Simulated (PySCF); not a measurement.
A side-by-side comparison of computed properties.

First species: AsH2(SiH3).
SMILES: `[AsH2][SiH3]`

Second species: C₄H₁₃PSi₂.
InChI=1S/C4H13PSi2/c6-5-7-4-2-1-3-4/h4-5H,1-3,7H2,6H3

Levels: CAM-B3LYP/def2-SVPD for dipole moment, HOMO energy, LUMO energy, HOMO–LUMO gap, static isotropic polarisability and electronic spatial extent ⟨r²⟩ about the centre of nuclear charge; TDDFT CAM-B3LYP/def2-SVPD for lowest singlet excitation; TDA CAM-B3LYP/def2-SVPD for lowest triplet excitation (Tamm–Dancoff); PBE0-D3(BJ)/def2-SVP for rotational constant A and rotational constant C. Geometries: PBE0-D3(BJ)/def2-SVP. Each structure is a single optimised conformer of the isolated species, non-relativistic unless stated; the electronic structure was computed with PySCF and density fitting.

Dipoles, sizes and rotational constants follow the conformer. The torsions of the flexible species, by atom-mapped SMILES:
- `[SiH3:1][PH:2][SiH2:3][CH:4]1[CH2:5][CH2:6][CH2:7]1`: Si1–P2–Si3–C4 -75°, P2–Si3–C4–C5 72°

```
                                                         property    column X    column Y
                                                    dipole moment      0.39 D      1.14 D
                                                      HOMO energy    -8.77 eV    -8.45 eV
                                                      LUMO energy     0.75 eV     0.94 eV
                                                    HOMO–LUMO gap     9.52 eV     9.39 eV
                                        lowest singlet excitation     6.42 eV     6.08 eV
                         lowest triplet excitation (Tamm–Dancoff)     5.51 eV     5.42 eV
                                  static isotropic polarisability     64.4 au    129.3 au
electronic spatial extent ⟨r²⟩ about the centre of nuclear charge   367 bohr²  1817 bohr²
                                            rotational constant A  47.742 GHz   2.376 GHz
                                            rotational constant C   3.718 GHz   0.652 GHz
```

Question: Which column belongs to which species?

Answer: Column X is the first species and column Y the second. The first has 7 atoms and 52 electrons, the second 20 and 80.

Question: How does each property change from the first species to the second?

Answer: dipole moment +0.75 D; HOMO energy +0.32 eV; LUMO energy +0.19 eV; HOMO–LUMO gap -0.13 eV; lowest singlet excitation -0.34 eV; lowest triplet excitation (Tamm–Dancoff) -0.09 eV; static isotropic polarisability +64.9 au; electronic spatial extent ⟨r²⟩ about the centre of nuclear charge +1450 bohr²; rotational constant A -45.366 GHz; rotational constant C -3.066 GHz.

On the first: S1 lies 3.10 eV below the HOMO–LUMO gap; its leading configuration is HOMO→LUMO, weight 0.50, beside HOMO→LUMO+1, weight 0.46. The polarisability is 9.54 Å³ as a volume (1 au = 0.148185 Å³), or 1.24 au for each of the 52 electrons. Relativistic effects, spin–orbit coupling among them, are left out although an element past zinc is present.

On the second: The vertical singlet–triplet gap S1 − T1 is 0.66 eV (TDDFT singlet less Tamm–Dancoff triplet; S1: HOMO→LUMO, weight 0.71; T1: HOMO→LUMO, weight 0.58). A dipole of 1.14 D is allowed in C1, and pure rotational transitions are dipole-allowed.

Wall-clock times with 7 to 20 atoms in the input: PBE0-D3(BJ)/def2-SVP geometry optimisation (2 runs), 9.1 s to 9.7 min each; TDDFT CAM-B3LYP/def2-SVPD (2 runs), 3.9 s to 12 min each. They ran on one thread of Intel Xeon at 2.5 GHz (where recorded). This isn't a like-for-like benchmark. Some hosts were shared with other jobs.
